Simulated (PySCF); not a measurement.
## Static response to an electric field

C₇H₁₀O.
Structure used (GFN2-xTB), in Å, numbered top down from 1:
```xyz
18
C7H10O angstrom
O      1.8013    1.4034    1.5546
C      1.6926    0.3487    0.9950
C      1.0973    0.1369   -0.3732
C      0.0376    1.2011   -0.7049
C     -1.2845    0.5365   -0.3899
C     -1.3963   -0.1382    0.9443
C     -1.0631   -0.9421   -0.2765
C      0.4036   -1.2281   -0.5151
H      2.0818   -0.5821    1.4587
H      1.9514    0.2072   -1.0561
H      0.0749    1.4726   -1.7610
H      0.2062    2.0997   -0.1095
H     -2.1706    0.9516   -0.8469
H     -2.3820   -0.2518    1.3697
H     -0.6265    0.0346    1.6811
H     -1.7769   -1.6619   -0.6493
H      0.8047   -1.9585    0.1907
H      0.5398   -1.6234   -1.5234
```

Level: PBE0/def2-SVPD (PySCF), static field, nuclei fixed, core orbitals frozen in the response. The polarisability tensor in these axes (au):

```
x   77.67  0.96  2.55
y    0.96 78.95  2.05
z    2.55  2.05 74.59
```

Task: Give the principal values, the mean and the anisotropy Δα = √{½[(α1 − α2)² + (α2 − α3)² + (α1 − α3)²]}.

Result: Principal values 72.84, 77.39 and 80.98 au; mean 77.07 au = 11.42 Å³ = 12.71 × 10⁻⁴⁰ C²·m²/J; Δα = 7.06 au (9 % of the mean).

Task: What is the dipole moment, and where does it point?

Result: (-0.74, -2.05, -1.92) D, 2.90 D in size, pointing from the negative to the positive side. Measured along this direction, the outermost atoms are O1 at the negative end and H16 and H18 at the positive end.

Task: Find the Langevin capture rate constant for O2+ (31.990 u) meeting this molecule (110.073 u), k = 2.342 × 10⁻⁹ cm³/s × √(α in Å³ / reduced mass in u).

Result: The reduced mass is 24.79 u, so k = 1.59 × 10⁻⁹ cm³/s. The formula leaves out the permanent dipole, which adds to the capture rate.

Task: What depolarisation ratio follows for Rayleigh scattering of linearly polarised light, taking the static tensor?

Result: ρ = 3Δα²/(45ᾱ² + 4Δα²) = 149.7/(267296 + 199.6) = 0.00056.

Task: What are the principal values of the traceless quadrupole moment, Θ = ½Σq(3rr − r²1), about the centre of nuclear charge?

Result: -10.09, 3.54, 6.55 D·Å. The values depend on the origin, since the dipole doesn't vanish. The electronic extent ⟨r²⟩ about the same centre is 857 bohr², a root-mean-square distance of 2.00 Å for the 60 electrons.

Isolated species at its GFN2-xTB geometry (one conformer only).

Cost: the TDDFT PBE0/def2-SVPD run behind this (18 atoms in its input) took 88 s on one thread of Arm Neoverse N1, with a peak memory of 0.95 GiB. The host was shared, so the time is rough.
